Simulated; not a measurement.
Computed with an electronic-structure code on PBE0-D4/def2-TZVP structures; ΔE is electronic, products minus reactants. CCSD(T)/CBS adds triple-zeta CCSD(T) − MP2 to the extrapolated MP2 energy (def2 sets, frozen cores). DFT in def2-TZVPP. One conformer a species, not always the lowest.

Consider the redistribution: `N[SiH2]OC[SiH3]` + `BCB(C)C` → `B[SiH2]OC[SiH3]` + `CB(C)CN`.

```csv
level,ΔE (eV)
PBE-D4,1.92
PBE0-D4,1.97
ωB97X-V,1.98
PBE0,1.97
HF/def2-TZVPP,2.03
SCS-MP2/def2-TZVPP,2.10
CCSD/def2-TZVPP,2.02
CCSD(T)/def2-TZVPP,2.03
```

What does CCSD(T)/CBS give? (Best estimate.)

The program gave: +2.06 eV. The listed levels differ from it by -0.14, -0.09, -0.08, -0.09, -0.03, 0.04, -0.04, -0.03 eV.

Largest T1 diagnostic among the species: 0.012.

From PBE to PBE0 (25 % exact exchange), in def2-TZVPP and without D4, ΔE moves by +0.05 eV.

CCSD(T)/CBS has its own doubt, a few kJ/mol and more with outer-core shells, so smaller differences from it don't rank the levels.

Wall times of runs on species here (14 to 15 atoms): PBE-D4/def2-TZVPP single point (4 runs), 2.3 to 3.1 s each; CCSD(T)/def2-TZVPP single point (4 runs), 8.6 to 15 min each. They ran on 4 threads of various AMD EPYC and Arm Neoverse processors. The hosts were shared with other jobs. The program was a development build.
